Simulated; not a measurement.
Reactions of ClH$_{2}$InO$_{2}$ (`[OH][In]([OH])[Cl]`).

Isolated molecules relaxed with PBE0-D4/def2-TZVP; ΔE leaves out vibrations. CBS: MP2 limit from def2 TZ/QZ plus the TZ coupled-cluster correction, frozen cores. This one scheme is used for every species. DFT in def2-TZVPP. def2 core potentials past Kr. For Br, In, Sn outer-core shells are correlated without core-valence functions, which leaves a few kJ/mol of doubt a bond. Scalar relativity is left out up to krypton. One conformer a species, not always the lowest.

```json
{"reaction": "`[OH][In]([OH])[Cl]` + `N[Si]Br` → `[OH][In]([Cl])[Br]` + `N[Si]O`", "CCSD(T)/CBS(def2) (kJ/mol)": "?"}
{"reaction": "`[OH][In]([OH])[Cl]` + `[Br][InH][Br]` → `[OH][InH][OH]` + `[Cl][In]([Br])[Br]`", "CCSD(T)/CBS(def2) (kJ/mol)": "1"}
{"reaction": "`[OH][In]([OH])[Cl]` + `F[CH2][AlH][O][SiH3]` → `[OH][In]([Cl])[O][SiH3]` + `[OH][AlH][CH2]F`", "CCSD(T)/CBS(def2) (kJ/mol)": "7"}
{"reaction": "`[OH][In]([OH])[Cl]` + H₂S → `[OH][In]([OH])[SH]` + HCl", "CCSD(T)/CBS(def2) (kJ/mol)": "21"}
{"reaction": "`[OH][In]([OH])[Cl]` + `C[S][SnH]([F])[F]` → `[OH][In]([OH])[F]` + `C[S][SnH]([F])[Cl]`", "CCSD(T)/CBS(def2) (kJ/mol)": "27"}
```

Question: Fill in the missing values. (Estimate.)

Answer: Computed: `[OH][In]([OH])[Cl]` + `N[Si]Br` → `[OH][In]([Cl])[Br]` + `N[Si]O`: -93.9 kJ/mol.

Largest T1 diagnostic: 0.017, for `[OH][In]([OH])[F]`.

Wall-clock times of runs on species here (2 to 11 atoms): PBE0-D4/def2-TZVPP single point (16 runs), 0.2 to 6.5 s each on 2 to 4 threads; PBE0-D4/def2-TZVP vibrational analysis (14 runs), 1.5 s to 4.5 min each on 2 to 4 threads, plus one NVIDIA H100 GPU for one of the runs. They ran on various AMD EPYC and Arm Neoverse processors (where recorded). Some hosts and some GPUs were shared, and the program was a development build.
